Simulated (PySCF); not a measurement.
Quadrupole couplings in Au(pzH)Br (SMILES [Br][Au]<-[n]1ccc[nH]1)

Bonds: Au1-N2 2.061 Å, Au1-Br11 2.374 Å, N2-C3 1.332 Å, N2-N6 1.334 Å, C3-C4 1.404 Å, C4-C5 1.383 Å, C5-N6 1.345 Å. C3 carries H7; C4 carries H8; C5 carries H9; N6 carries H10.

Level of theory for the field gradients with picture change: PBE0/pcSseg-1 (x2c-TZVPall-2c with s functions decontracted on Au, x2c-TZVPall-2c with s functions decontracted on Br), two-component X2C with spin–orbit coupling (screened-nuclear two-electron part), isolated molecule, finite nuclei, structure from PBE0-D3(BJ)/def2-SVP (PySCF 2.14.0).

Quadrupole moments (barn): 197Au 0.547, 79Br 0.313, 14N 0.02044. Density functionals give field gradients at transition metals only roughly, most of all for d10 centres.

**Question.** Give Vzz, the asymmetry η and eQq/h.

**Answer.** 
```csv
nucleus,atoms,Vzz (au),η,eQq/h (MHz)
197Au,Au1,-4.839,0.16,-622.0
79Br,Br11,4.844,0.02,356.2
14N,N2,0.733,0.36,3.52
14N,N6,-0.745,0.67,-3.58
```

**Question.** Where would the pure NQR of 197Au at Au1 lie?

**Answer.** I = 3/2: ν = ½|eQq/h|(1 + η²/3)^½ = 312 MHz, an estimate for the free molecule; solids mostly lie some per cent lower.

**Question.** What do the heavy atoms' gradients become without picture change?

**Answer.** 
```json
{"atoms": "Au1", "with picture change": "-4.839", "without": "-7.651"}
{"atoms": "Br11", "with picture change": "4.844", "without": "5.002"}
```

Vzz in au. Without picture change the untransformed operator acts on decoupled orbitals, whose amplitude near the nucleus is too large.

Cost: the PySCF run behind this (11 atoms in its input) needed 5.2 min (wall time) on one thread of AMD EPYC 9R45, with a peak memory of 2.1 GiB. The host was shared with other jobs.
